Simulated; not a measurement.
The numbers below are computed, except where a source is named.
Cf5+, 93 electrons, occupied as [Rn] 5f7 (the NIST ground configuration). Level of theory: scalar-relativistic Kohn-Sham, PBEsol, spin-polarised, spherical densities, finite nucleus; open shells are filled with parallel spins first (spin-orbit coupling, left out, can overturn this in heavy ions); Fermi nuclear charge, rms radius 5.84 fm (estimated from 0.836 A^(1/3) + 0.57 fm) (a radial shooting solver on a logarithmic mesh with Libxc functionals).

Unscreened Slater integrals over Kohn-Sham orbitals (hartree). They are taken over the spin-up orbitals.

integral      value
F0(5f,5f)   0.87170
F2(5f,5f)   0.44162
F4(5f,5f)   0.29128
F6(5f,5f)   0.21492
F0(5f,6p)   0.68204
F2(5f,6p)   0.30076
G2(5f,6p)   0.18079
G4(5f,6p)   0.13788
F0(5f,6s)   0.77477
G3(5f,6s)   0.23430
F0(5f,5d)   0.98841
F2(5f,5d)   0.48491
F4(5f,5d)   0.31736
G1(5f,5d)   0.58699
G3(5f,5d)   0.36515
G5(5f,5d)   0.26158
F0(6p,6p)   0.59977
F2(6p,6p)   0.33079
F0(6p,6s)   0.64881
G1(6p,6s)   0.40543
F0(6p,5d)   0.72555
F2(6p,5d)   0.24998
G1(6p,5d)  0.071911
G3(6p,5d)  0.069990
F0(6s,6s)   0.71999
F0(6s,5d)   0.84282
G2(6s,5d)   0.14656
F0(5d,5d)    1.1704
F2(5d,5d)   0.62008
F4(5d,5d)   0.42366

Derived for the open shells (J is the average intra-shell exchange parameter used in DFT+U). 5f: F4/F2 = 0.660, F6/F2 = 0.487, J = (286 F2 + 195 F4 + 250 F6)/6435 = 0.03680 hartree.

The run behind this needed 0.31 s (wall time) on one thread (processor not recorded).
